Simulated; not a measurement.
`CC[O][Hf]([Cl])([N](C)C)[N](C)C` + `CNC` → `C[N](C)[Hf]([Cl])([N](C)C)[N](C)C` + `CCO`  (ligand exchange at the Hf–O bond)

Calculated with an electronic-structure code (gas phase, PBE0-D4/def2-TZVP geometries, no zero-point term in ΔE). CCSD(T)/CBS adds triple-zeta CCSD(T) − MP2 to the extrapolated MP2 energy (def2 sets, frozen cores). Functionals use def2-TZVPP. Elements past krypton have def2 core potentials. For Hf outer-core shells are correlated without core-valence functions, which leaves a few kJ/mol of doubt a bond. One conformer a species, not always the lowest.

| level | ΔE (kJ/mol) | difference from CCSD(T)/CBS |
| --- | --- | --- |
| r2SCAN-D4 | 72.0 | 2.7 |
| r2SCANh-D4 | 72.7 | 3.4 |
| PBE-QIDH | 72.1 | 2.8 |
| PBE0 | 73.8 | 4.5 |
| r2SCANh | 74.0 | 4.7 |
| LC-ωPBE | 81.2 | 11.9 |
| MP2/def2-SVP | 72.5 | 3.2 |
| CCSD/def2-SVP | 76.5 | 7.2 |
| CCSD(T)/def2-SVP | 73.5 | 4.2 |
| HF/def2-QZVPP | 90.9 | 21.6 |
| CCSD(T)/CBS | 69.3 | 0 |

Largest T1 diagnostic among the species: 0.014.

The D4 term adds −4.4 kJ/mol with B3LYP and −2.8 kJ/mol with PBE0; it sums over pairs of atoms, weighted by their polarisabilities, and B3LYP, whose exchange is more repulsive, gets the larger term. In def2-TZVPP, CCSD(T) changes the Hartree–Fock value by −22.6 kJ/mol (the triples alone add −3.8 kJ/mol) and MP2 changes it by −24.5 kJ/mol. Leaving LDA and LC-ωPBE aside and taking each functional with its dispersion term where it has one, the values, not all of them listed here, spread over 13.2 kJ/mol, from revPBE-D4 to CAM-B3LYP-D4.

B3LYP here is the variant with VWN-RPA as its local correlation; programs differ in this.

CCSD(T)/CBS has its own doubt, a few kJ/mol and more with outer-core shells, so smaller differences from it don't rank the levels.

Wall-clock times of runs on species here (9 to 29 atoms): revPBE-D4/def2-TZVPP single point (4 runs), 1.4 to 4.8 s each on 2 to 11 threads, plus one NVIDIA H100 GPU for 2 of the runs; CCSD(T)/def2-TZVPP single point (4 runs), 26 s to 2.1 min each on 2 to 11 threads, plus one NVIDIA H100 GPU for 2 of the runs. The processor was AMD EPYC 7R13 (where recorded). Some hosts were shared, and the program was a development build.
